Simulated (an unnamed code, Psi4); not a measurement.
System: H$_{3}$O (charge 0, doublet), a loose complex of a water molecule and a hydrogen atom, not the hydronium radical with three O–H bonds. SMILES: O.[H]
Geometry: optimised at B3LYP-D3(BJ)/def2-TZVP (unnamed code).

wB97X-D/6-31G* beside other levels, property by property. Terms: six Cartesian d functions in 6-31G* and its kin unless marked 5d; UHF or UKS for open shells; valence correlation only; spin-orbit terms left out; atomisation electronic, to ground-state atoms; each state is the SCF solution reached for its charge and spin; no dispersion term unless named; non-relativistic. CBS(X,Y): correlation extrapolated as X^-3; Hartree-Fock from the larger set. First-principles rows: single points at B3LYP-D3(BJ) geometries (unnamed code), with unscaled harmonic terms from B3LYP/6-31G* (unnamed code) at its own minima, enthalpies of formation by atomisation with measured atoms. Sets without +, aug- or the D of def2-TZVPD hold no diffuse functions, which anions need.

Coupled cluster (unnamed code) is a level with limits of its own, used here on species with T1 under 0.025 (0.045 for open shells) and stable references: CCSD(T)/CBS(aug-cc-pVTZ,aug-cc-pVQZ).

| property | wB97X-D/6-31G* (Psi4) | PBE/6-31G* (unnamed code) | PBE/def2-TZVPD (unnamed code) | wB97M-V/def2-TZVPD (unnamed code) | to compare with |
|---|---|---|---|---|---|
| atomisation energy (kcal/mol) | 218.6 | 222.2 | 233.2 | 229.8 | 233.2 coupled cluster |
| enthalpy of formation at 298 K (kcal/mol) | 8.6 | 5.0 | -6.0 | -2.6 | -5.9 coupled cluster |
| vertical electron affinity to the singlet (eV) | 0.12 | 0.00 | 1.09 | 1.16 | 1.32 coupled cluster |
| vertical ionisation energy to the triplet (eV) | 12.27 | 12.17 | 12.61 | 12.52 | 12.64 coupled cluster |

As the rows show:
- atomisation energy: wB97X-D/6-31G* lies 14.6 kcal/mol below coupled cluster.
- enthalpy of formation at 298 K: wB97X-D/6-31G* lies 14.5 kcal/mol above coupled cluster.
- vertical electron affinity to the singlet: wB97X-D/6-31G* lies 1.20 eV below coupled cluster.
- vertical ionisation energy to the triplet: wB97X-D/6-31G* lies 0.37 eV below coupled cluster.

The properties are those with a value to compare with, at most eight drawn at random. No case is left out for the size of its miss. Left out are saddle points of the reference geometry, anions that the best level run finds unbound, excited spin states, species near biochemistry, 298 K rows of species without real B3LYP wavenumbers, cases with under five habitual levels, runs that failed or that the program found above a lower state of the same kind, table entries that another table contradicts, and a share of species set aside by lot.
